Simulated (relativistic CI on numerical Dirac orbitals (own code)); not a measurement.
## Slater and spin-orbit integrals, Rg XXI

These numbers are calculated, not measured: Dirac-Coulomb-Breit CI, KLI orbitals optimised for each configuration, model QED, unscaled Slater integrals (own radial code, finite nucleus).

Slater integrals F^k, G^k are unscaled and averaged over j, outside the closed core [Xe] 4f14 5d10 6p6; ζ comes from projecting the Hamiltonian with its Breit term on Σ l·s of the shell.

- 5f⁵6s²: F^2(5f,5f) = 159030, F^4(5f,5f) = 107810, F^6(5f,5f) = 80965, ζ(5f) = 16659 cm⁻¹; <r>(5f) = 0.6426, <r^2>(5f) = 0.4708 (bohr units).
- 5f⁷: F^2(5f,5f) = 157740, F^4(5f,5f) = 106880, F^6(5f,5f) = 80226, ζ(5f) = 16275 cm⁻¹; <r>(5f) = 0.648, <r^2>(5f) = 0.4789 (bohr units).
- 5f⁶6s: F^2(5f,5f) = 158380, F^4(5f,5f) = 107350, F^6(5f,5f) = 80596, ζ(5f) = 16466, G^3(5f,6s) = 60649 cm⁻¹; <r>(5f) = 0.6453, <r^2>(5f) = 0.4748, <r>(6s) = 0.8533, <r^2>(6s) = 0.8073 (bohr units).

Averages of the first 7 configurations, taken without configuration mixing, which lowers the lowest level and can move excited configurations by several eV; other configurations of the list can lie among them:

```tsv
Configuration	Parity	States	Average energy above the lowest level (eV)
5f⁵6s²	odd	2002	25.5
5f⁷	odd	3432	98.1
5f⁶6s	even	6006	60.5
5f⁶7s	even	6006	301.1
5f⁴6s²7s	even	2002	234.6
5f⁵6s7s	odd	8008	266.5
5f³6s²7s²	odd	364	453.5
```

Cost: the run behind this took 2.5 s (wall time) on one thread (processor not recorded).
